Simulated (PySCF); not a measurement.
Precursor series Zr Cl-CH3. All species are isolated molecules in the gas phase. One relaxed conformer stands for each flexible species; it need not be the lowest.

Computed with TPSSh-D3(BJ)/def2-TZVP // BP86-D3(BJ)/def2-SVP in PySCF. 

| species | HOMO–LUMO gap (eV) | charge on the central atom (Mulliken) (e) | coordination number |
|---|---|---|---|
| 0 of 4 Cl replaced by CH3 ([Zr(Cl)4]) | 5.80 | ___ | ___ |
| 2 of 4 Cl replaced by CH3 ([Zr(Cl)2(CH3)2]) | 5.09 | ___ | 4 |
| 3 of 4 Cl replaced by CH3 | 5.14 | 1.39 | 4 |
| 4 of 4 Cl replaced by CH3 ([Zr(CH3)4]) | 5.47 | 1.47 | 4 |

What belongs in the gaps?


- 0 of 4 Cl replaced by CH3 ([Zr(Cl)4]), charge on the central atom (Mulliken) (e): 1.38
- 0 of 4 Cl replaced by CH3 ([Zr(Cl)4]), coordination number: 4
- 2 of 4 Cl replaced by CH3 ([Zr(Cl)2(CH3)2]), charge on the central atom (Mulliken) (e): 1.34
